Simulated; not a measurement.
A set of 12 reactions (redistribution), with CCSD(T)/CBS values in kJ/mol:

```tsv
reaction	ΔE
`[AsH2]C[TeH]` + `OC(O)[SiH3]` → `OC([SiH3])[TeH]` + `OC[AsH2]`	34.3
`CC(C)O[Si]Cl` + `CC(C)[O][Zn][Cl]` → `Cl[Si]Cl` + `CC(C)[O][Zn][O]C(C)C`	125.1
`CC(C)O[Si]Cl` + `C#C[SiH](F)F` → `CC(C)O[SiH]` + `C#C[Si](F)(F)Cl`	61.7
`[AsH2]C[TeH]` + `C#[C][GaH2]` → `[GaH2][AsH2]` + `C#CC[TeH]`	-29.0
`[SiH3]P[NH][GaH2]` + `B[SiH2]F` → `F[SiH2]P[SiH3]` + `B[NH][GaH2]`	-214.5
`CC(C)O[Si]Cl` + `[NH2][Ta]([NH2])(=[S])[Cl]` → `CC(C)O[Si]N` + `[NH2][Ta](=[S])([Cl])[Cl]`	-29.2
`CO[SiH2]S[SiH2]F` + `COCC[SiH3]` → `CO[SiH2]S[SiH2]OC` + `FCC[SiH3]`	63.0
`CC(C)O[Si]Cl` + `C[O][In]([CH3])[SH]` → `C[Si]Cl` + `C[O][In]([SH])[O]C(C)C`	122.4
`O[SiH](S)CF` + `C[O][Zn][NH2]` → `CO[SiH](O)S` + `[NH2][Zn][CH2]F`	-62.4
`[CH3][Ga]([CH3])[SiH3]` + `[NH]=[Mo](=[NH])([OH])[F]` → `[CH3][GaH][SiH3]` + `C[O][Mo](=[NH])(=[NH])[F]`	84.6
`[CH3][Sc]([NH2])[F]` + `[NH2][Nb]([OH])([F])=[S]` → `[NH2][Sc]([OH])[F]` + `[CH3][Nb]([NH2])([F])=[S]`	-54.7
`CC(C)O[Si]Cl` + `[NH2][InH2]` → `[SiH]Cl` + `CC(C)[O][InH][NH2]`	137.3
```

Calculated with an electronic-structure code (gas phase, PBE0-D4/def2-TZVP geometries, no zero-point term in ΔE). CCSD(T)/CBS is the MP2 limit (def2-TZVPP, def2-QZVPP) plus CCSD(T) − MP2 in def2-TZVPP, frozen cores. This one scheme is used for every species. DFT in def2-TZVPP. B3LYP here is the variant with VWN-RPA as its local correlation; programs differ in this. Elements past krypton have def2 core potentials. For As, Ga, In, Mo, Nb, Sc, Ta, Te outer-core shells are correlated without core-valence functions, which leaves a few kJ/mol of doubt a bond. Scalar relativity is left out up to krypton. Each species was taken in one conformer, which may not be the lowest.

Give the mean, mean absolute and largest difference (level minus CCSD(T)/CBS, kJ/mol) for: r2SCAN-D4, PBE0-D4, ωB97X-V, B2PLYP, PBE, PBE0, B3LYP, HF/def2-TZVPP, SCS-MP2/def2-TZVPP, CCSD(T)/def2-TZVPP, MP2/def2-QZVPP, HF/CBS(def2), MP2/CBS(def2), CCSD/CBS(def2). (Best estimate.)

The calculation gave: 
```csv
level,mean,mean absolute,largest
r2SCAN-D4,-1.1,5.9,-15.4
PBE0-D4,-0.9,5.7,-19.5
ωB97X-V,1.1,4.4,11.7
B2PLYP,0.3,4.1,11.1
PBE,-1.8,7.4,-22.0
PBE0,-0.7,5.5,-20.5
B3LYP,0.3,6.5,-17.1
HF/def2-TZVPP,3.0,9.5,27.9
SCS-MP2/def2-TZVPP,0.4,3.8,9.2
CCSD(T)/def2-TZVPP,-0.2,2.6,4.9
MP2/def2-QZVPP,0.5,4.5,-9.4
HF/CBS(def2),3.4,9.7,29.7
MP2/CBS(def2),0.4,4.0,-8.9
CCSD/CBS(def2),0.7,1.3,4.8
```

The largest T1 diagnostic in the set is 0.023, for `[NH2][Nb]([OH])([F])=[S]` (customary mark 0.02).

CCSD(T)/CBS is a level of theory with its own doubt, and the functionals carry their triple-zeta basis error, so these figures describe this set and don't rank the functionals.

Wall times of runs on species here (3 to 23 atoms): PBE0-D4/def2-TZVPP single point (43 runs), 0.8 to 8 s each on 2 to 4 threads, plus one NVIDIA H100 GPU for 7 of the runs; wB97X-V/def2-TZVPP single point (43 runs), 2.1 to 15 s each on 2 to 4 threads, plus one NVIDIA H100 GPU for 7 of the runs; PBE0-D4/def2-TZVP relaxation (43 runs), 4.6 s to 3.4 min each on 2 to 4 threads, plus one NVIDIA H100 GPU for 7 of the runs; PBE0-D4/def2-TZVP vibrational analysis (38 runs), 7.5 s to 6.3 min each on 2 to 4 threads, plus one NVIDIA H100 GPU for 4 of the runs. They ran on various AMD EPYC, Arm Neoverse and Intel Xeon processors (where recorded). Some hosts and some GPUs were shared, so the times are rough. The program was a development build.
